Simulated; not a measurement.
Input: A basis named .json is the Basis Set Exchange file of that set.

Input:
```yaml
crystal:
  periodic: [false, false, false]
  atoms:
    - {symbol: Si, position_ang: [0.08877179, -0.47505642, 0.00414295]}
    - {symbol: O, position_ang: [-0.20624850, 1.10372528, -0.00962554]}
    - {symbol: H, position_ang: [-1.10586674, -1.33436007, -0.00895570]}
    - {symbol: H, position_ang: [1.51304961, -0.84465226, 0.02795877]}
basis:
  gaussian:
    orbitals: aug-cc-pV_D+d_Z.json
total_charge: 1
magnetization: {spin_polarized: true, initial_magnetization: 1}
correlation: {method: ccsd_t, electrons: outside_noble_gas}
output: {forces: true}
```

Predict the final energy.

-364.90473 Eh (CCSD(T)/aug-cc-pV(D+d)Z). The basis has 73 functions.
